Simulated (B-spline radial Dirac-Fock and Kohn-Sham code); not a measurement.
ΔSCF core binding energies without Breit or QED terms, calculated with a radial finite-basis atomic code.

A sound run for Cf³⁺, [Rn] 5f9: The ground state converged in 11 iterations, with total energy -33057.97523 Ha, virial ratio 1.78840 and highest orbital energy -39.40 eV. ΔSCF binding energies: K (1s) 135893.4 eV, L3 (2p3/2) 20014.5 eV, M5 (3d5/2) 4293.5 eV.

A second run, with one unsound setting: The ground state had not converged after 61 iterations, with total energy -33053.42976 Ha, virial ratio 1.78643 and highest orbital energy 2.58 eV. ΔSCF binding energies: K (1s) 135939.4 eV, L3 (2p3/2) 20056.6 eV, M5 (3d5/2) 4328.4 eV (not all states converged, so these are not final).

```
iter   energy (Ha)        error
   1   -33031.12796963  4.70e+00
   2   -33048.06074296  8.21e-01
   3   -33048.18819601  8.15e-01
   4   -33048.31410147  8.08e-01
   5   -33048.43847706  8.01e-01
   6   -33048.56134030  7.95e-01
   7   -33048.68270852  7.88e-01
   8   -33048.80259885  7.81e-01
   9   -33048.92102825  7.76e-01
  17   -33049.81784341  7.38e-01
  25   -33050.63034671  7.00e-01
  33   -33051.36602538  6.64e-01
  41   -33052.03173377  6.30e-01
  49   -33052.63374556  6.00e-01
  57   -33053.17780159  5.71e-01
  61   -33053.42975539  5.57e-01
```

Q: Which fault fits the second run best?
A. spline order too low
B. mesh too coarse
C. overfilled shell
D. damping too heavy

A: D. The input had damp = 0.995; ndamp = 100: damp is so close to 1 that the orbitals hardly move in each step.
